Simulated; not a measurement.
Compare A (`NC1=[CH][GeH2][O]1`) with its isomer B (`[OH][GeH2][C]1=CN1`).

Program: an electronic-structure code. Geometries: PBE0-D4/def2-TZVP. ΔE: electronic, gas phase. CCSD(T)/CBS adds triple-zeta CCSD(T) − MP2 to the extrapolated MP2 energy (def2 sets, frozen cores). DFT in def2-TZVPP. For Ge outer-core shells are correlated without core-valence functions, which leaves a few kJ/mol of doubt a bond. Scalar relativity is left out up to krypton. One conformer a species, not always the lowest.

(1) Which isomer does CCSD(T)/CBS put lower? Give the gap. (Best estimate.)

(2) Give E(B) − E(A) in kcal/mol with B2PLYP, CCSD/def2-TZVPP, PBE-D4, HF/def2-TZVPP, r2SCAN-D4, ωB97M-V, MP2/def2-TZVPP. (Estimate.)

Largest T1 diagnostic: 0.014.

Results:

(1) The calculation gave: A, by 50.0 kcal/mol.

(2) Computed: B2PLYP 51.6, CCSD/def2-TZVPP 50.2, PBE-D4 53.4, HF/def2-TZVPP 54.5, r2SCAN-D4 55.2, ωB97M-V 53.2, MP2/def2-TZVPP 50.3. None reverses the order clearly.

In def2-TZVPP, CCSD(T) changes the Hartree–Fock value by −4.7 kcal/mol (the triples alone add −0.5 kcal/mol) and MP2 changes it by −4.2 kcal/mol. From PBE to PBE0 (25 % exact exchange), in def2-TZVPP and without D4, E(B) − E(A) moves by +2.3 kcal/mol.

Wall times of runs on species here (10 atoms): PBE-D4/def2-TZVPP single point (2 runs), 1.1 to 2.5 s each; CCSD(T)/def2-TZVPP single point (2 runs), 65 s to 3.6 min each. They ran on 4 threads of AMD EPYC 9R45 or Arm Neoverse V1. The hosts were shared, so the times are rough. The program was a development build.
